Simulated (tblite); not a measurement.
Parent: `[F:1][CH:2]([F:3])/[CH:4]=[CH:5]\[CH2:6][NH:7][SiH3:8]` with F1–C2–C4–C5 160°, C4–C5–C6–N7 11°, C5–C6–N7–Si8 -147°, C4H9F2NSi.

Computed geometry: GFN2-xTB, gas phase. One conformer each, not checked by frequencies here.

```csv
coordinate of the parent,value
F1–C2,1.358 Å
C2–F3,1.367 Å
C2–C4,1.498 Å
C4=C5,1.325 Å
C5–C6,1.500 Å
C6–N7,1.439 Å
N7–Si8,1.720 Å
F1–C2–F3,105.4°
F1–C2–C4,110.0°
F3–C2–C4,111.2°
C2–C4–C5,126.7°
C4–C5–C6,129.4°
C5–C6–N7,115.3°
C6–N7–Si8,123.9°
```

**Question.** How does the shared frame change in `[F:1]/[C:2](=[CH:3]/[CH2:4][NH:5][SiH3:6])[CH:7]([F:8])[F:9]` with C2–C3–C4–N5 -117°, C3–C4–N5–Si6 -142°, F1–C2–C7–F8 -120°, C4H8F3NSi? Atoms pair as F1 = F9, C2 = C7, F3 = F8, C4 = C2, C5 = C3, C6 = C4, N7 = N5, Si8 = Si6 (parent first).

**Answer.** 
```json
{"parent": "F1–C2", "relative": "F9–C7", "value in the relative": "1.356 Å", "change": "-0.002"}
{"parent": "C2–F3", "relative": "C7–F8", "value in the relative": "1.358 Å", "change": "-0.009"}
{"parent": "C2–C4", "relative": "C7–C2", "value in the relative": "1.506 Å", "change": "+0.008"}
{"parent": "C4=C5", "relative": "C2=C3", "value in the relative": "1.323 Å", "change": "-0.002"}
{"parent": "C5–C6", "relative": "C3–C4", "value in the relative": "1.498 Å", "change": "-0.002"}
{"parent": "C6–N7", "relative": "C4–N5", "value in the relative": "1.444 Å", "change": "+0.005"}
{"parent": "N7–Si8", "relative": "N5–Si6", "value in the relative": "1.720 Å", "change": "0.000"}
{"parent": "F1–C2–F3", "relative": "F9–C7–F8", "value in the relative": "105.7°", "change": "+0.3"}
{"parent": "F1–C2–C4", "relative": "F9–C7–C2", "value in the relative": "111.8°", "change": "+1.8"}
{"parent": "F3–C2–C4", "relative": "F8–C7–C2", "value in the relative": "111.2°", "change": "0.0"}
{"parent": "C2–C4–C5", "relative": "C7–C2–C3", "value in the relative": "127.7°", "change": "+1.0"}
{"parent": "C4–C5–C6", "relative": "C2–C3–C4", "value in the relative": "125.3°", "change": "-4.1"}
{"parent": "C5–C6–N7", "relative": "C3–C4–N5", "value in the relative": "109.1°", "change": "-6.2"}
{"parent": "C6–N7–Si8", "relative": "C4–N5–Si6", "value in the relative": "123.8°", "change": "-0.1"}
```

Of the parent's bonds, C2–F3 and C2–C4 change most and about equally (-0.009 to +0.008 Å). Bonds of the relative outside the shared frame: F1–C2 1.355 Å. Point group C1 → C1.

**Question.** How does the shared frame change in `[F:1][CH:2]([F:3])[CH2:4][CH2:5][CH2:6][NH:7][SiH3:8]` with F1–C2–C4–C5 177°, C2–C4–C5–C6 67°, C4–C5–C6–N7 53°, C5–C6–N7–Si8 -141°, C4H11F2NSi? Atoms pair as F1 = F1, C2 = C2, F3 = F3, C4 = C4, C5 = C5, C6 = C6, N7 = N7, Si8 = Si8 (parent first).

**Answer.** 
| parent | relative | value in the relative | change |
| --- | --- | --- | --- |
| F1–C2 | F1–C2 | 1.358 Å | 0.000 |
| C2–F3 | C2–F3 | 1.358 Å | -0.009 |
| C2–C4 | C2–C4 | 1.518 Å | +0.020 |
| C4=C5 | C4–C5 | 1.528 Å | +0.203 |
| C5–C6 | C5–C6 | 1.534 Å | +0.034 |
| C6–N7 | C6–N7 | 1.441 Å | +0.002 |
| N7–Si8 | N7–Si8 | 1.717 Å | -0.003 |
| F1–C2–F3 | F1–C2–F3 | 105.8° | +0.4 |
| F1–C2–C4 | F1–C2–C4 | 110.3° | +0.3 |
| F3–C2–C4 | F3–C2–C4 | 111.3° | +0.1 |
| C2–C4–C5 | C2–C4–C5 | 112.7° | -14.0 |
| C4–C5–C6 | C4–C5–C6 | 112.8° | -16.6 |
| C5–C6–N7 | C5–C6–N7 | 111.4° | -3.9 |
| C6–N7–Si8 | C6–N7–Si8 | 124.9° | +1.0 |

Of the parent's bonds, C4–C5 changes most (+0.203 Å). Point group C1 → C1.

**Question.** How does the shared frame change in `[CH3:1]/[C:2](=[CH:3]\[CH2:4][NH:5][SiH3:6])[CH:7]([F:8])[F:9]` with C2–C3–C4–N5 -136°, C3–C4–N5–Si6 -141°, C1–C2–C7–F8 -58°, C5H11F2NSi? Atoms pair as F1 = F8, C2 = C7, F3 = F9, C4 = C2, C5 = C3, C6 = C4, N7 = N5, Si8 = Si6 (parent first).

**Answer.** 
```csv
parent,relative,value in the relative,change
F1–C2,F8–C7,1.361 Å,+0.003
C2–F3,C7–F9,1.361 Å,-0.006
C2–C4,C7–C2,1.507 Å,+0.009
C4=C5,C2=C3,1.328 Å,+0.003
C5–C6,C3–C4,1.498 Å,-0.002
C6–N7,C4–N5,1.444 Å,+0.005
N7–Si8,N5–Si6,1.717 Å,-0.003
F1–C2–F3,F8–C7–F9,105.4°,0.0
F1–C2–C4,F8–C7–C2,111.0°,+1.0
F3–C2–C4,F9–C7–C2,111.3°,+0.1
C2–C4–C5,C7–C2–C3,119.2°,-7.5
C4–C5–C6,C2–C3–C4,127.4°,-2.0
C5–C6–N7,C3–C4–N5,110.3°,-5.0
C6–N7–Si8,C4–N5–Si6,124.6°,+0.7
```

Of the parent's bonds, C2–C4 changes most (+0.009 Å). Bonds of the relative outside the shared frame: C1–C2 1.497 Å. Point group C1 → C1.

**Question.** How does the shared frame change in `[CH3:1][CH2:2]/[C:3](=[CH:4]/[CH:5]([F:6])[F:7])[CH2:8][NH:9][SiH3:10]` with C1–C2–C3–C4 -98°, C3–C4–C5–F6 63°, C2–C3–C8–N9 82°, C3–C8–N9–Si10 -147°, C6H13F2NSi? Atoms pair as F1 = F7, C2 = C5, F3 = F6, C4 = C4, C5 = C3, C6 = C8, N7 = N9, Si8 = Si10 (parent first).

**Answer.** 
```json
{"parent": "F1–C2", "relative": "F7–C5", "value in the relative": "1.354 Å", "change": "-0.004"}
{"parent": "C2–F3", "relative": "C5–F6", "value in the relative": "1.366 Å", "change": "-0.001"}
{"parent": "C2–C4", "relative": "C5–C4", "value in the relative": "1.497 Å", "change": "-0.001"}
{"parent": "C4=C5", "relative": "C4=C3", "value in the relative": "1.329 Å", "change": "+0.004"}
{"parent": "C5–C6", "relative": "C3–C8", "value in the relative": "1.507 Å", "change": "+0.007"}
{"parent": "C6–N7", "relative": "C8–N9", "value in the relative": "1.446 Å", "change": "+0.007"}
{"parent": "N7–Si8", "relative": "N9–Si10", "value in the relative": "1.717 Å", "change": "-0.003"}
{"parent": "F1–C2–F3", "relative": "F7–C5–F6", "value in the relative": "105.7°", "change": "+0.3"}
{"parent": "F1–C2–C4", "relative": "F7–C5–C4", "value in the relative": "110.7°", "change": "+0.7"}
{"parent": "F3–C2–C4", "relative": "F6–C5–C4", "value in the relative": "111.8°", "change": "+0.6"}
{"parent": "C2–C4–C5", "relative": "C5–C4–C3", "value in the relative": "124.7°", "change": "-2.0"}
{"parent": "C4–C5–C6", "relative": "C4–C3–C8", "value in the relative": "123.1°", "change": "-6.3"}
{"parent": "C5–C6–N7", "relative": "C3–C8–N9", "value in the relative": "109.0°", "change": "-6.3"}
{"parent": "C6–N7–Si8", "relative": "C8–N9–Si10", "value in the relative": "123.5°", "change": "-0.4"}
```

Of the parent's bonds, C5–C6 and C6–N7 change most and about equally (+0.007 Å). Bonds of the relative outside the shared frame: C1–C2 1.530, C2–C3 1.500 Å. Point group C1 → C1.

Cost: 5 timed runs behind this (GFN2-xTB geometry optimisation; inputs of 17 to 23 atoms) took 1.7 to 4.8 s of wall time each (median 2.3 s), on one thread of Intel Xeon at 2.5 GHz. The hosts were shared, so the times are rough.
